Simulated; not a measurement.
The numbers below are computed, except where a source is named.
All-electron atom: B in [He] 2s2 2p1.

Level of theory: scalar-relativistic Kohn-Sham, exchange-only LDA, spin-polarised, spherical densities, finite nucleus; open shells are filled with parallel spins first; Fermi nuclear charge, rms radius 2.406 fm (a radial shooting solver on a logarithmic mesh with Libxc functionals).

Energy parts (hartree):
part                 energy
total             -24.07097
kinetic            24.08467
electron-nucleus  -56.36474
Hartree            11.44063
exchange           -3.23153

Orbitals (lengths in bohr, moments of r in powers of bohr; <r^-3> diverges for s and p1/2):
orbital  occ.  eigenvalue (hartree)     <r>   <r^2>  <r^-3>
1s up       1              -6.50255  0.3330  0.1508       -
1s down     1              -6.48816  0.3321  0.1499       -
2s up       1              -0.32748   1.968   4.691       -
2s down     1              -0.26927   2.020   4.973       -
2p up       1              -0.12005   2.313   6.990  0.8037
2p down     0              -0.06716   2.542   8.685  0.7128

The highest occupied level is 2p up at -3.267 eV. Spin moment in Bohr magnetons: 1. Summed over all electrons, <r^2> = 16.95 bohr^2, which gives a Langevin (diamagnetic) susceptibility term of -13.4 x 10^-6 cm^3/mol.

Cost: the run behind this took 0.07 s of wall time on one thread (processor not recorded).
